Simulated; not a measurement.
Values are calculated unless marked as measured or tabulated.
Species: the lutetium ion Lu4+. Configuration: [Xe] 4f11 6p2 (not the ground configuration).

Code: a radial shooting solver on a logarithmic mesh with Libxc functionals. Model: Dirac Kohn-Sham, BLYP, spin-unpolarised, spherical densities, finite nucleus; open shells fill j = l - 1/2 first; Fermi nuclear charge, rms radius 5.37 fm.

Energy parts (hartree):
part                       energy
total                 -14574.0951
kinetic                16243.6259
electron-nucleus      -36054.4457
Hartree                 5536.5427
exchange-correlation    -299.8180

Orbitals (lengths in bohr, moments of r in powers of bohr):
| orbital | occ. | eigenvalue (hartree) | <r^4> |
|---|---|---|---|
| 1s1/2 | 2 | -2323.546 | 7.075e-07 |
| 2s1/2 | 2 | -397.7276 | 0.0001077 |
| 2p1/2 | 2 | -379.8116 | 0.00006534 |
| 2p3/2 | 4 | -338.7421 | 0.00009206 |
| 3s1/2 | 2 | -92.47865 | 0.004028 |
| 3p1/2 | 2 | -84.53884 | 0.003583 |
| 3p3/2 | 4 | -75.78286 | 0.004620 |
| 3d3/2 | 4 | -62.27426 | 0.003190 |
| 3d5/2 | 6 | -60.36361 | 0.003448 |
| 4s1/2 | 2 | -20.73659 | 0.09508 |
| 4p1/2 | 2 | -17.49597 | 0.1048 |
| 4p3/2 | 4 | -15.47479 | 0.1348 |
| 4d3/2 | 4 | -10.13158 | 0.1759 |
| 4d5/2 | 6 | -9.75786 | 0.1904 |
| 4f5/2 | 6 | -3.14802 | 0.5341 |
| 4f7/2 | 5 | -3.08277 | 0.5630 |
| 5s1/2 | 2 | -4.54606 | 2.661 |
| 5p1/2 | 2 | -3.55589 | 3.826 |
| 5p3/2 | 4 | -3.22637 | 4.953 |
| 5d3/2 | 0 | -1.85020 | 13.72 |
| 5d5/2 | 0 | -1.81020 | 14.76 |
| 5f5/2 | 0 | -0.75905 | 163.3 |
| 5f7/2 | 0 | -0.75651 | 166.1 |
| 6s1/2 | 0 | -1.51244 | 60.96 |
| 6p1/2 | 2 | -1.23794 | 96.32 |
| 6p3/2 | 0 | -1.17007 | 116.9 |
| 7p1/2 | 0 | -0.62616 | 1022 |
| 7p3/2 | 0 | -0.60023 | 1187 |

The highest occupied level is 6p1/2 at -33.686 eV. The configuration is held as typed, so some empty levels lie below it. Summed over all electrons, <r^2> = 41.91 bohr^2, which gives a Langevin (diamagnetic) susceptibility term of -33.2 x 10^-6 cm^3/mol.

The run behind this took 5.1 s (wall time) on one thread (processor not recorded).
